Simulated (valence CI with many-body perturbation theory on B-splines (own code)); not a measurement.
The numbers below are computed, except where a source is named.
**Energy levels of Ac⁵⁸⁺**

Method: relativistic CI+MBPT: three valence electrons over a frozen Dirac-Fock core [Ar] 3d10, a basis of 11 s, 11 p, 10 d, 8 f, 5 g, 2 h functions for each j, with the one-electron correlation potential Σ1, the two-electron term Σ2, the three-electron term Σ3, Breit, model QED; selected CI, second order for the rest, scaled by the run's own slope (own B-spline code, finite nucleus).

The last digits are not significant, and no measured levels were compared; by estimate large intervals hold to a few tenths of a per cent, small ones and those within an open d or f shell to about a per cent.

Levels 91 to 135 of 171, with energies above the lowest level, (4s^2 4p1/2) J=1/2. "Leading %" is the weight of the configuration and term that name the level; weights of strongly mixed levels are sums over their largest components and can fall short. In the jj column 3d3/2^4 stands for four electrons in 3d with j = 3/2.

```tsv
No.	Configuration	Term	J	E (Ry)	Leading %	Second component	Leading jj
91	4s4p4f	²D	3/2	85.926	62	19 % 4s4p4f ⁴F	4s 4p3/2 4f5/2 (85 %)
92	4s4p4f	²G	7/2	86.180	30	28 % 4s4p4f ²F	4s 4p3/2 4f5/2 (57 %)
93	4s4p4f	²D	3/2	86.271	82	8 % 4s4d² ²P	4s 4p3/2 4f7/2 (78 %)
94	4s4p4f	²F	7/2	86.684	34	32 % 4s4p4f ²G	4s 4p3/2 4f7/2 (61 %)
95	4s4p4f	²G	9/2	86.756	80	12 % 4s4p4f ⁴G	4s 4p3/2 4f7/2 (92 %)
96	4s4p4f	²D	5/2	87.002	56	11 % 4s4d² ⁴P	4s 4p3/2 4f7/2 (77 %)
97	4s4d²	⁴F	9/2	87.884	43	34 % 4s4d² ²G	4s 4d5/2^2 (72 %)
98	4s4d²	²D	5/2	88.198	44	26 % 4s4d² ⁴P	4s 4d5/2^2 (75 %)
99	4p4d²	⁴G°	5/2	88.473	52	36 % 4p4d² ²F°	4p1/2 4d3/2^2 (99 %)
100	4s4d²	²P	3/2	88.724	46	37 % 4s4d² ²D	4s 4d5/2^2 (89 %)
101	4s4d²	²F	7/2	88.907	48	21 % 4s4d² ²G	4s 4d5/2^2 (75 %)
102	4s4d²	²S	1/2	89.067	64	17 % 4s4d² ²P	4s 4d5/2^2 (96 %)
103	4p4d²	²P°	1/2	90.167	46	39 % 4p4d² ⁴D°	4p1/2 4d3/2^2 (99 %)
104	4p4d²	²D°	3/2	90.458	41	35 % 4p4d² ⁴F°	4p1/2 4d3/2^2 (98 %)
105	4p4d²	⁴G°	7/2	92.716	49	13 % 4p4d² ²G°	4p1/2 4d3/2 4d5/2 (90 %)
106	4p4d²	²D°	5/2	92.900	23	18 % 4p4d² ⁴F°	4p1/2 4d3/2 4d5/2 (92 %)
107	4p4d²	²H°	9/2	92.940	45	24 % 4p4d² ²G°	4p1/2 4d3/2 4d5/2 (79 %)
108	4p4d²	⁴D°	3/2	93.179	39	20 % 4p4d² ²D°	4p1/2 4d3/2 4d5/2 (95 %)
109	4p4d²	⁴P°	1/2	93.356	50	28 % 4p4d² ⁴D°	4p1/2 4d3/2 4d5/2 (100 %)
110	4p²4d	²D	3/2	94.098	34	25 % 4p²4d ⁴P	4p3/2^2 4d3/2 (98 %)
111	4p4d²	²F°	7/2	94.232	24	19 % 4p4d² ²G°	4p1/2 4d3/2 4d5/2 (65 %)
112	4p4d²	⁴D°	5/2	94.347	14	14 % 4p4d² ⁴F°	4p1/2 4d3/2 4d5/2 (74 %)
113	4p²4d	⁴P	1/2	94.506	46	27 % 4p²4d ²P	4p3/2^2 4d3/2 (97 %)
114	4p²4d	⁴D	5/2	94.530	26	21 % 4p²4d ²F	4p3/2^2 4d3/2 (93 %)
115	4p²4f	²G°	7/2	94.588	58	32 % 4p²4f ⁴G°	4p1/2 4p3/2 4f5/2 (90 %)
116	4p²4f	⁴G°	5/2	94.748	44	24 % 4p²4f ²D°	4p1/2 4p3/2 4f5/2 (93 %)
117	4p²4f	⁴F°	3/2	94.801	23	20 % 4p4d² ⁴D°	4p1/2 4d3/2 4d5/2 (57 %)
118	4p²4d	²F	7/2	94.877	45	26 % 4p²4d ²G	4p3/2^2 4d3/2 (95 %)
119	4p²4f	⁴F°	3/2	95.033	50	9 % 4p4d² ²P°	4p1/2 4p3/2 4f5/2 (65 %)
120	4p²4f	²H°	9/2	95.289	30	27 % 4p²4f ⁴G°	4p1/2 4p3/2 4f5/2 (65 %)
121	4p²4f	²F°	5/2	95.337	42	14 % 4p²4f ⁴F°	4p1/2 4p3/2 4f5/2 (71 %)
122	4p²4d	²D	3/2	95.524	67	11 % 4p²4d ⁴D	4p3/2^2 4d3/2 (96 %)
123	4p²4f	²D°	3/2	95.560	45	28 % 4p²4f ⁴D°	4p1/2 4p3/2 4f5/2 (85 %)
124	4p²4f	⁴D°	7/2	95.588	47	17 % 4p²4f ⁴G°	4p1/2 4p3/2 4f7/2 (67 %)
125	4p²4f	²P°	1/2	95.690	61	35 % 4p²4f ⁴D°	4p1/2 4p3/2 4f5/2 (96 %)
126	4p²4f	⁴F°	9/2	95.953	46	33 % 4p²4f ⁴G°	4p1/2 4p3/2 4f7/2 (96 %)
127	4p²4f	²D°	5/2	96.134	48	36 % 4p²4f ⁴D°	4p1/2 4p3/2 4f7/2 (92 %)
128	4p²4f	²H°	11/2	96.172	62	34 % 4p²4f ⁴G°	4p1/2 4p3/2 4f7/2 (96 %)
129	4p²4f	²F°	7/2	96.185	59	9 % 4p²4f ²G°	4p1/2 4p3/2 4f7/2 (85 %)
130	4p²4f	²G°	9/2	96.201	49	16 % 4p²4f ²H°	4p1/2 4p3/2 4f7/2 (66 %)
131	4p²4f	²G°	7/2	96.314	22	20 % 4p4d² ⁴D°	4p1/2 4p3/2 4f5/2 (34 %)
132	4p²4f	²P°	3/2	96.790	45	30 % 4p²4f ²D°	4p1/2 4p3/2 4f7/2 (82 %)
133	4p²4f	²F°	5/2	96.864	42	22 % 4p²4f ²D°	4p1/2 4p3/2 4f7/2 (85 %)
134	4p²4d	²F	7/2	97.506	52	37 % 4p²4d ⁴D	4p3/2^2 4d5/2 (98 %)
135	4p²4d	⁴F	9/2	97.531	62	36 % 4p²4d ²G	4p3/2^2 4d5/2 (98 %)
```

Where two levels of one J and parity lie close, their mixing, g and order are uncertain.

Timing: a run of the calculation behind this took 1.7 min of wall time on one thread of Arm Neoverse V1. The host was shared with other jobs.
